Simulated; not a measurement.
Task: Rn69+, 17 electrons, occupied as [Ne] 3s2 3p5 (the NIST ground configuration). All-electron calculation, scalar-relativistic Kohn-Sham, r2SCAN, spin-polarised, spherical densities, finite nucleus; open shells are filled with parallel spins first (spin-orbit coupling, left out, can overturn this in heavy ions); meta-GGA in the generalised Kohn-Sham scheme; Fermi nuclear charge, rms radius 5.6915 fm. Program: a radial shooting solver on a logarithmic mesh with Libxc functionals. Some entries of the table are withheld. Estimate them.

orbital,occ.,eigenvalue (hartree),<r^2> (bohr^2)
1s up,1,-3840.862,0.0003152
1s down,1,-3840.607,0.0003152
2s up,1,-869.3576,0.004660
2s down,1,-869.2774,0.004659
2p up,3,-769.9071,0.004014
2p down,3,-769.7227,0.004014
3s up,1,(1),0.02677
3s down,1,(2),0.02680
3p up,3,(3),(4)
3p down,2,(5),(6)

Result: 
(1) 3s up eigenvalue (hartree): -343.8634
(2) 3s down eigenvalue (hartree): -343.2925
(3) 3p up eigenvalue (hartree): -314.8519
(4) 3p up <r^2> (bohr^2): 0.02710
(5) 3p down eigenvalue (hartree): -314.2777
(6) 3p down <r^2> (bohr^2): 0.02713

Cost: the calculation behind this took 0.09 s of wall time on one thread (processor not recorded).
